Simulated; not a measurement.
Po4+, 80 electrons, occupied as [Hg] (the NIST ground configuration). Calculated with a radial shooting solver on a logarithmic mesh with Libxc functionals: Dirac Kohn-Sham, BLYP, spin-unpolarised, spherical densities, point nucleus.

Unscreened Slater integrals over Kohn-Sham orbitals (cm^-1). Large and small components are both included.

F0(6s1/2,6s1/2): 104370
F0(6s1/2,5d5/2): 121890
G2(6s1/2,5d5/2): 26012
F0(6s1/2,5d3/2): 122660
G2(6s1/2,5d3/2): 23798
F0(6s1/2,5p3/2): 126590
G1(6s1/2,5p3/2): 11778
F0(5d5/2,5d5/2): 168550
F2(5d5/2,5d5/2): 88853
F4(5d5/2,5d5/2): 59735
F0(5d5/2,5d3/2): 171140
F2(5d5/2,5d3/2): 90127
G2(5d5/2,5d3/2): 89958
G4(5d5/2,5d3/2): 60507
F0(5d5/2,5p3/2): 185070
F2(5d5/2,5p3/2): 95264
G1(5d5/2,5p3/2): 117940
G3(5d5/2,5p3/2): 73708
F0(5d3/2,5d3/2): 173880
F2(5d3/2,5d3/2): 91644
F0(5d3/2,5p3/2): 188690
F2(5d3/2,5p3/2): 98132
G1(5d3/2,5p3/2): 123080
G3(5d3/2,5p3/2): 76960
F0(5p3/2,5p3/2): 208660
F2(5p3/2,5p3/2): 112590

Time and hardware: the run behind this took 0.19 s of wall time on one thread (processor not recorded).
